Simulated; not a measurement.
Reactions of C$_{3}$H$_{5}$BrO (`OC=CCBr`).

Computed with an electronic-structure code on PBE0-D4/def2-TZVP structures; ΔE is electronic, products minus reactants. CBS: MP2 limit from def2 TZ/QZ plus the TZ coupled-cluster correction, frozen cores. This one scheme is used for every species, atoms too. Double bonds are as drawn, so ΔE can hold a change between cis and trans. Functionals use def2-TZVPP. Open shells (•) are unrestricted, without spin–orbit coupling. Spin–orbit coupling would lower the free atoms: a little for C, O; clearly for Br. def2 core potentials past Kr. Bonds to Br, I are less sure, by a few kJ/mol each and by 10 to 20 or more in all where they break to atoms, as the def2 sets lack core-valence functions. Scalar relativity is left out up to krypton. Each species was taken in one conformer, which may not be the lowest.

| reaction | CCSD(T)/CBS(def2) (eV) |
| --- | --- |
| `O/C=C\CBr` + HI → `O/C=C\I` + `CBr` | 0.01 |
| `O/C=C\CBr` + H₂ → `C=CCBr` + H₂O | -0.90 |
| `O/C=C\CBr` + BH₃ → `B/C=C/O` + `CBr` | -0.93 |
| `O/C=C\CBr` → `C=C(Br)OC` | ? |
| `O/C=C\CBr` + H₂ → `C/C=C/O` + HBr | ? |
| `O/C=C\CBr` → Br• + 3 C• + 5 H• + O• | 40.40 |
| `O/C=C\CBr` + NH₃ → `N/C=C/CBr` + H₂O | -0.22 |

(1) Fill in the missing values. (An estimate is asked.)

Largest T1 diagnostic: 0.013, for `B/C=C/O`.

Answers

(1) The calculation gave: `O/C=C\CBr` → `C=C(Br)OC`: +0.56 eV; `O/C=C\CBr` + H₂ → `C/C=C/O` + HBr: -0.71 eV.

Wall-clock times of runs on species here (2 to 11 atoms): PBE0-D4/def2-TZVPP single point (14 runs), 0.05 to 3.2 s each; PBE0-D4/def2-TZVP relaxation (14 runs), 0.15 to 39 s each. They ran on 2 to 4 threads of various AMD EPYC, Arm Neoverse and Intel Xeon processors (where recorded). Some hosts were shared with other jobs. The program was a development build.
